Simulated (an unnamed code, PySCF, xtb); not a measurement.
Stretching the Ge1–H3 bond in FGeH3 (SMILES [F][GeH3]) (multiplicity 1 held, fragments rigid). Energies count from the point at 1.534 Å.
Geometry at that point (charge 0, multiplicity 1):
```xyz
5

Ge    -0.3005     0.1226    -0.0579
F      1.2981    -0.5297     0.2501
H     -0.9424    -0.7984    -1.1039
H     -0.0854     1.5490    -0.5810
H     -1.0394     0.0929     1.2866
```

```csv
level,energy at R = 4.910 Å (kcal/mol),cost
GFN2-xTB,94.21,-
R-HF/3-21G,180.37,-
U-HF/LANL2DZ,68.84,-
R-HF/cc-pVTZ,171.81,-
U-PBE/cc-pVTZ,84.82,-
R-r2SCAN/cc-pVTZ,122.89,×2
R-B3LYP/LANL2DZ,129.89,-
U-B3LYP/LANL2DZ,87.54,-
R-B3LYP/cc-pVTZ,124.86,×0.7
R-MP2/cc-pVTZ,118.93,-
R-SCS-MP2/cc-pVTZ,109.95,-
U-SCS-MP2/cc-pVTZ,89.54,-
R-CCSD/cc-pVTZ,100.02,-
U-CCSD/cc-pVTZ,89.26,-
R-CCSD(T)/cc-pVTZ,81.13,×5
U-CCSD(T)/cc-pVTZ,89.29,-
"CASSCF(2,2)/cc-pVTZ",80.51,-
"SC-NEVPT2 on CASSCF(2,2)/cc-pVTZ",85.75,-
"FIC-NEVPT4(SD) on CASSCF(2,2)/cc-pVTZ",88.98,-
"FIC-MRCISD+Q on CASSCF(2,2)/cc-pVTZ",89.62,-
```

The rows run from 68.84 (U-HF/LANL2DZ) to 180.37 kcal/mol (R-HF/3-21G). In cc-pVTZ the value moves R-HF 171.81, R-MP2 118.93, R-CCSD 100.02, R-CCSD(T) 81.13, a shift of -90.68 from R-HF to R-CCSD(T). With the bond this far stretched, coupled cluster on a closed-shell reference breaks down: R-CCSD ends too high and R-CCSD(T) too low beside U-CCSD(T) (89.29) and FIC-MRCISD+Q (89.62), which is a failure of the restricted method and not the bond's true energy.

Restricted levels (R-, RO-) in cc, def2 and unpolarised 6-31G sets keep to the state of the molecule at rest. Unrestricted levels (U-) break spin symmetry where that is lower. Active spaces are followed from a long bond inwards. Levels need not reach the same state.

Correlated levels freeze the cores. Filled d and f shells under p-block atoms count as core. Rows in 3-21G, LANL2DZ carry no dispersion term and start afresh at each structure; the Pople sets are all-electron and without relativity. LANL2DZ brings its own core potentials from Na on.

Doubts at one or more of the structures used: a restricted determinant that unrestricted orbitals would lower (R-HF/3-21G, R-HF/cc-pVTZ, R-r2SCAN/cc-pVTZ, R-B3LYP/cc-pVTZ, R-MP2/cc-pVTZ, R-SCS-MP2/cc-pVTZ, R-CCSD/cc-pVTZ, R-CCSD(T)/cc-pVTZ); a spin-contaminated determinant (U-HF/LANL2DZ, U-PBE/cc-pVTZ, U-B3LYP/LANL2DZ, U-SCS-MP2/cc-pVTZ, U-CCSD/cc-pVTZ, U-CCSD(T)/cc-pVTZ); other coupled-cluster roots lie near (R-CCSD/cc-pVTZ, R-CCSD(T)/cc-pVTZ); T1 above 0.05 (R-CCSD/cc-pVTZ, R-CCSD(T)/cc-pVTZ).

The values were computed with the unnamed code (Gaussian basis) for Hartree–Fock, density functionals and correlated methods; PySCF for 3-21G rows, LANL2DZ rows; xtb for the GFN methods. Each number belongs to the level named beside it. The GFN methods have no spin term and hold the electronic entropy of 300 K.

Costs are rough ratios of core time to R-PBE/cc-pVTZ (about 5 s over the structures, on one shared machine); a dash marks a level with no comparable run of its own.

The unnamed code is a first-principles code.
